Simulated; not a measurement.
Po23+, 61 electrons, occupied as [Kr] 4d10 4f14 5s1 (the NIST ground configuration).

All-electron calculation, scalar-relativistic Kohn-Sham, PBEsol, spin-polarised, spherical densities, finite nucleus; open shells are filled with parallel spins first (spin-orbit coupling, left out, can overturn this in heavy ions); Fermi nuclear charge, rms radius 5.5628 fm. Program: a radial shooting solver on a logarithmic mesh with Libxc functionals.

Energy parts (Ry):
| part | energy |
|---|---|
| total | -43933.1826 |
| kinetic | 50013.8620 |
| electron-nucleus | -107291.7420 |
| Hartree | 14095.6706 |
| exchange-correlation | -750.9732 |

Orbitals (lengths in bohr, moments of r in powers of bohr; r(90%) holds 90 % of the orbital's charge):
orbital,occ.,eigenvalue (Ry),r(90%)
1s up,1,-6892.398,0.0285
1s down,1,-6892.373,0.0285
2s up,1,-1279.304,0.102
2s down,1,-1279.289,0.102
2p up,3,-1098.281,0.0974
2p down,3,-1098.267,0.0974
3s up,1,-342.0277,0.247
3s down,1,-342.0131,0.247
3p up,3,-290.4347,0.256
3p down,3,-290.4200,0.256
3d up,5,-239.3885,0.240
3d down,5,-239.3741,0.240
4s up,1,-110.6965,0.526
4s down,1,-110.6681,0.526
4p up,3,-93.65462,0.566
4p down,3,-93.62009,0.565
4d up,5,-74.41616,0.602
4d down,5,-74.37246,0.602
4f up,7,-53.26569,0.635
4f down,7,-53.21419,0.633
5s up,1,-49.72561,1.02
5s down,0,-49.51399,1.02
5p up,0,-43.77294,1.10
5p down,0,-43.55963,1.11
5d up,0,-36.62235,1.22
5d down,0,-36.41794,1.22
5f up,0,-29.06962,1.37
5f down,0,-28.88015,1.37
6s up,0,-28.74622,1.69
6s down,0,-28.58484,1.69

The highest occupied level is 5s up at -676.55 eV. Spin moment in Bohr magnetons: 1. For comparison, the ionisation energy in NIST's Atomic Spectra Database is 700 eV (theoretical). In exact Kohn-Sham theory the highest level is minus the ionisation energy; the functional's error, spin-orbit coupling or QED terms that a run lacks, the filling of open shells and the uncertainty of a tabulated value can all part the two. The density falls to 0.001 e/bohr^3 at r = 1.47 bohr. The electron density at the nucleus is 3.481e+06 e/bohr^3 (large components only).

The run behind this took 0.24 s of wall time on one thread (processor not recorded).
